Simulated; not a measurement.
Basis-set extrapolation for `[CH2][Si](N)(F)F` radical (PBE0-D4/def2-TZVP geometry, frozen core). Multiplicity 2, UHF reference.

```csv
,def2-TZVPP,def2-QZVPP
HF,-582.759259,-582.783221
MP2 correlation,-0.964040,-1.048201
CCSD(T) correlation,-1.023306,not run
```

Energies in hartree. Use E(X) = E(∞) + A·exp(−7.88·√X) for Hartree–Fock and E(X) = E(∞) + B·X^(−2.97) for correlation, with X = 3 and 4, and add CCSD(T) minus MP2 of the smaller set to the MP2 limit.

What is the CCSD(T) energy at the basis-set limit?

HF limit: -582.783221 + (-0.023962) × 0.13774 = -582.78652. MP2 limit: -1.048201 + (-0.084161) × 0.74074 = -1.11054. Higher-order term: -1.023306 − (-0.964040) = -0.05927. Total: -583.95633 hartree, 4.73 eV below CCSD(T)/def2-TZVPP.

Wall-clock times of runs on this molecule (9 atoms): PBE0-D4/def2-TZVPP single point, 2.5 s; CCSD(T)/def2-TZVPP single point, 5 min. They ran on 4 threads (processor not recorded). The program was a development build.
